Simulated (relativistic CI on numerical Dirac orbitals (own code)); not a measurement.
Inner-shell lines of Ra LXXVIII

Calculated at this level of theory: Dirac-Coulomb-Breit CI, KLI orbitals optimised for each configuration, QED by a radiative potential, valence Slater integrals scaled by 0.85 (own radial code, finite nucleus).

Configurations in the expansion (outside the closed core 2s2 2p6): 1s²3s, 1s3s3p, 1s3s4p, 1s3p², 1s²3p, 1s3p4p. Levels of other configurations are missing.

The table holds the strongest lines. The upper levels have an inner-shell vacancy. Auger decay, open to those above the ionisation limit, is not computed, and radiative decays to configurations outside the model are missing too. Absolute energies can be off by a few tenths of a per cent, and at this charge the scaling can make term splittings too narrow, so close lines can change order. LS names give the leading component, which can be well under half, for lower levels too. Brackets number the levels in order of energy.

```
  E (eV)               Upper             Lower   A (s⁻¹)  gA (s⁻¹)
100814.4   1s3s3p ⁴P°3/2 [5]   1s²3s ²S1/2 [1]  4.88e+15  1.95e+16
100818.2     1s3p² ⁴P1/2 [7]  1s²3p ²P°1/2 [2]  7.59e+15  1.52e+16
100832.2    1s3p² ⁴P3/2 [12]  1s²3p ²P°3/2 [3]  4.18e+15  1.67e+16
100834.9    1s3p² ²D5/2 [13]  1s²3p ²P°3/2 [3]  5.02e+15  3.01e+16
100839.3    1s3p² ²P1/2 [14]  1s²3p ²P°3/2 [3]  5.08e+15  1.02e+16
101695.5    1s3p² ⁴P3/2 [12]  1s²3p ²P°1/2 [2]  2.17e+15  8.68e+15
101702.6    1s3p² ²P1/2 [14]  1s²3p ²P°1/2 [2]  1.04e+16  2.09e+16
101721.4   1s3s3p ²P°3/2 [9]   1s²3s ²S1/2 [1]  9.57e+15  3.83e+16
101726.1    1s3p² ²D3/2 [15]  1s²3p ²P°1/2 [2]  8.22e+15  3.29e+16
101729.8    1s3p² ⁴P5/2 [16]  1s²3p ²P°3/2 [3]  2.68e+15  1.61e+16
101747.1  1s3s3p ²P°1/2 [10]   1s²3s ²S1/2 [1]  1.01e+16  2.02e+16
101747.7    1s3p² ²P3/2 [17]  1s²3p ²P°3/2 [3]  1.56e+16  6.23e+16
101760.7    1s3p² ²S1/2 [18]  1s²3p ²P°3/2 [3]  7.83e+15  1.57e+16
105785.3   1s3p4p ²D5/2 [33]  1s²3p ²P°3/2 [3]  1.89e+15  1.13e+16
106115.9   1s3p4p ²P1/2 [31]  1s²3p ²P°1/2 [2]  4.30e+15  8.60e+15
106134.5   1s3p4p ²D3/2 [32]  1s²3p ²P°1/2 [2]  2.34e+15  9.34e+15
106140.9  1s3s4p ²P°3/2 [26]   1s²3s ²S1/2 [1]  2.61e+15  1.04e+16
106155.0   1s3p4p ⁴P5/2 [40]  1s²3p ²P°3/2 [3]  2.69e+15  1.62e+16
106161.3   1s3p4p ²D5/2 [41]  1s²3p ²P°3/2 [3]  1.59e+15  9.54e+15
106170.0   1s3p4p ²P3/2 [42]  1s²3p ²P°3/2 [3]  2.59e+15  1.03e+16
```

Cost: the run behind this took 0.15 s (wall time) on one thread (processor not recorded).
